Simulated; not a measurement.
Species: Bk LXXV. Configuration: [Ar] 3d5.

All-electron calculation, scalar-relativistic Kohn-Sham, PBEsol, spin-polarised, spherical densities, finite nucleus; open shells are filled with parallel spins first (spin-orbit coupling, left out, can overturn this in heavy ions); Fermi nuclear charge, rms radius 5.82 fm (estimated from 0.836 A^(1/3) + 0.57 fm). Program: a radial shooting solver on a logarithmic mesh with Libxc functionals.

Energy parts (eV):
part                       energy
total                  -705607.73
kinetic                 877294.75
electron-nucleus      -1654524.37
Hartree                  79553.59
exchange-correlation     -7931.71

Orbitals (lengths in bohr, moments of r in powers of bohr; r(90%) holds 90 % of the orbital's charge):
| orbital | occ. | eigenvalue (eV) | <r^2> | r(90%) |
|---|---|---|---|---|
| 1s up | 1 | -137903.6 | 0.0002248 | 0.0235 |
| 1s down | 1 | -137903.0 | 0.0002247 | 0.0235 |
| 2s up | 1 | -30962.64 | 0.003304 | 0.0824 |
| 2s down | 1 | -30930.89 | 0.003299 | 0.0823 |
| 2p up | 3 | -26309.24 | 0.003029 | 0.0813 |
| 2p down | 3 | -26281.13 | 0.003022 | 0.0812 |
| 3s up | 1 | -11712.29 | 0.01980 | 0.192 |
| 3s down | 1 | -11670.95 | 0.01985 | 0.193 |
| 3p up | 3 | -10399.86 | 0.02112 | 0.201 |
| 3p down | 3 | -10360.24 | 0.02119 | 0.201 |
| 3d up | 5 | -9476.951 | 0.01707 | 0.186 |
| 3d down | 0 | -9427.323 | 0.01715 | 0.186 |

The highest occupied level is 3d up at -9477.0 eV. The electron density at the nucleus is 1.045e+07 e/bohr^3 (large components only).

The run behind this took 0.14 s on one thread (processor not recorded).
